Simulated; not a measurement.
Reactions of `NBO`.

Program: an electronic-structure code. Geometries: PBE0-D4/def2-TZVP. ΔE: electronic, gas phase. CBS: MP2 limit from def2 TZ/QZ plus the TZ coupled-cluster correction, frozen cores. Small cases extrapolate CCSD(T) itself. Open shells (•) are unrestricted, without spin–orbit coupling. Spin–orbit coupling would lower the free atoms: a little for B, O. Bonds to Se are less sure, by a few kJ/mol each and by 10 to 20 or more in all where they break to atoms, as the def2 sets lack core-valence functions. Scalar relativity is left out up to krypton. One conformer a species, not always the lowest.

(1) Order these by ΔE at CCSD(T)/CBS, lowest first. (Estimate.)
A. `NBO` + `[SiH3]S` → `OBS[SiH3]` + NH₃
B. `NBO` + `[NH2][AlH2]` → `OB[NH][AlH2]` + NH₃
C. `NBO` + `[OH]`• → `N[B]O`• + H₂O
D. `NBO` + `[SiH3]`• → `N[B]O`• + SiH₄
E. `NBO` → `N[B]O`• + H•
F. `NBO` → B• + 4 H• + N• + O•
G. `NBO` + `OCF` → `NBOCF` + H₂O
H. `NBO` + `N#CC[SeH]` → `NB(O)[SeH]` + `CC#N`

Largest T1 diagnostic: 0.015, for `[SiH3]`•.

Extrapolated directly: `NBO` → B• + 4 H• + N• + O•.

Results:

(1) H (-105.8 kJ/mol), C (-57.9 kJ/mol), G (+0.3 kJ/mol), B (+11.5 kJ/mol), A (+45.2 kJ/mol), D (+64.7 kJ/mol), E (+471.6 kJ/mol), F (+2703.5 kJ/mol).

Wall-clock times of runs on species here (2 to 10 atoms): PBE0-D4/def2-TZVP relaxation (16 runs), 0.8 to 30 s each; PBE0-D4/def2-TZVP vibrational analysis (15 runs), 0.8 s to 1.9 min each. They ran on 2 to 4 threads of various AMD EPYC, Arm Neoverse and Intel Xeon processors (where recorded). Some hosts were shared with other jobs. The program was a development build.
